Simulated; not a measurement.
Input:

```yaml
crystal:
  periodic: [false, false, false]
  atoms:
    - { symbol: B, position_ang: [-1.127774, 0.63404, -1.144203] }
    - { symbol: Sn, position_ang: [0.556375, 0.158777, 0.308116] }
    - { symbol: O, position_ang: [0.188845, -1.645973, 1.032837] }
    - { symbol: H, position_ang: [-1.143917, 1.676658, -1.734389] }
    - { symbol: H, position_ang: [-2.009202, -0.151525, -1.334868] }
    - { symbol: H, position_ang: [0.635996, 1.234803, 1.64427] }
    - { symbol: H, position_ang: [2.105373, 0.101904, -0.43165] }
    - { symbol: H, position_ang: [0.794304, -2.008683, 1.659878] }
basis:
  gaussian: { orbitals: def2-SVP }
hamiltonian:
  xc: hf
neb:
  order_check: false
  images: 2
  f_tol: 0.05
  max_iterations: 60
  climbing: true
  final_atoms:
    - { symbol: B, position_ang: [-1.12686262, 0.63190608, -1.144408] }
    - { symbol: Sn, position_ang: [0.56702563, 0.15247805, 0.29546102] }
    - { symbol: O, position_ang: [0.16230676, -1.6237011, 1.068399] }
    - { symbol: H, position_ang: [-2.10330324, -0.05743904, -1.1892647] }
    - { symbol: H, position_ang: [-1.05860623, 1.58608415, -1.8655093] }
    - { symbol: H, position_ang: [0.67773823, 1.26828363, 1.59657148] }
    - { symbol: H, position_ang: [2.11007041, 0.03663852, -0.44818435] }
    - { symbol: H, position_ang: [0.77163107, -1.99424928, 1.68692585] }
  initial_path:
    images:
      - { positions_ang: [[-1.127774, 0.63404, -1.144203], [0.556375, 0.158777, 0.308116], [0.188845, -1.645973, 1.032837], [-1.143917, 1.676658, -1.734389], [-2.009202, -0.151525, -1.334868], [0.635996, 1.234803, 1.64427], [2.105373, 0.101904, -0.43165], [0.794304, -2.008683, 1.659878]] }
      - { positions_ang: [[-1.12192279, 0.59896087, -1.1266534], [0.52832712, 0.24383386, 0.30729753], [0.21870347, -1.6319679, 0.84538476], [-1.23140709, 0.45394189, -1.91220281], [-1.9062489, 0.9276408, -1.08773535], [0.56235212, 1.13027531, 1.75354654], [2.12791845, 0.28746969, -0.25548635], [0.82227761, -2.01015352, 1.47584008]] }
      - { positions_ang: [[-1.121619, 0.59824957, -1.12672173], [0.53187734, 0.24173421, 0.30307921], [0.20985739, -1.62454394, 0.85723876], [-1.5512025, -0.12409046, -1.73049471], [-1.58938364, 1.50684385, -1.26461579], [0.57626619, 1.14143552, 1.73764703], [2.12948425, 0.26571453, -0.2609978], [0.81471997, -2.00534228, 1.48485603]] }
      - { positions_ang: [[-1.12686262, 0.63190608, -1.144408], [0.56702563, 0.15247805, 0.29546102], [0.16230676, -1.6237011, 1.068399], [-2.10330324, -0.05743904, -1.1892647], [-1.05860623, 1.58608415, -1.8655093], [0.67773823, 1.26828363, 1.59657148], [2.11007041, 0.03663852, -0.44818435], [0.77163107, -1.99424928, 1.68692585]] }
```

Launched with:

```bash
$ dft run input.yaml --threads 1 --pin off --max-ram 2048MiB --backend cpu --events-out ev --progress --plain --runs-dir out
```

Hardware: 1 thread of Arm Neoverse V1 (shared host).

**Question.** Roughly how long does this run take, and how much memory?

**Answer.** 39 s, with a peak of 0.15 GiB, for 10 band iterations.
